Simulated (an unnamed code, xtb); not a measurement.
## Isomers of C5H10FN in order of energy

7 gas-phase structures of C5H10FN, from a drawn sample of its isomers (lower ones may exist). Each was relaxed with GFN2-xTB; where two conformers were screened, the lower at r2SCAN-D4/def2-SVP//GFN2-xTB is listed:

A. `[H]/N=C(/CF)CCC`, a singlet
B. `CC(C)=NCCF`, a singlet
C. `FC[C@@H]1CCNC1`, a singlet
D. `C[C@@H]1[C@H](N)C[C@H]1F`, a singlet
E. `CCN(C)/C=C\F`, a singlet
F. `N[C@@H]1CCC[C@H]1F`, a singlet
G. `C[C@@H]1NCC[C@H]1F`, a singlet

Make a reasoned guess at their ranking by r2SCAN-D4/def2-SVP//GFN2-xTB single-point energy.

Calculated order at r2SCAN-D4/def2-SVP//GFN2-xTB: F (0.0), G (2.6), C (8.4), A (11.4), B (12.5), D (17.2), E (24.2) kcal/mol.

Energies above the lowest of each column, in kcal/mol; the last columns are at r2SCAN-D4/def2-SVP geometries and were run for some of them only (a dash: not run or not comparable):

```csv
structure,GFN2-xTB,HF/STO-3G,r2SCAN-D4/def2-SVP//GFN2-xTB,r2SCAN-D4/def2-SVP,CCSD(T)/def2-SVP + ΔMP2/def2-TZVPP
F,1.9,0.9,0.0,0.0,0.0
G,0.0,0.0,2.6,3.7,5.2
C,4.3,4.9,8.4,9.8,9.9
A,20.2,35.1,11.4,12.4,–
B,13.3,33.9,12.5,13.2,–
D,16.2,22.0,17.2,–,–
E,19.8,47.1,24.2,–,–
```

CCSD(T)/def2-SVP + ΔMP2/def2-TZVPP puts F lowest of those it was run on; GFN2-xTB picks G, HF/STO-3G picks G. Some further structures that were screened fall inside this span and aren't listed. Flexible structures stand in one conformer each, not always the lowest. Frequencies (GFN2-xTB) were run for C, F, G alone. ΔMP2 is the change of the MP2 energy from the smaller to the larger basis.

Over these structures GFN2-xTB departs from r2SCAN-D4/def2-SVP//GFN2-xTB by 3.3 kcal/mol on average once a common shift is removed. The r2SCAN-D4/def2-SVP//GFN2-xTB energy: about 2 s on a shared host (unnamed code, xtb 6.7.1).

Hardware used for the timed runs behind this: 4 threads of Arm Neoverse V1. The machines were shared, and the unnamed code was a development build.
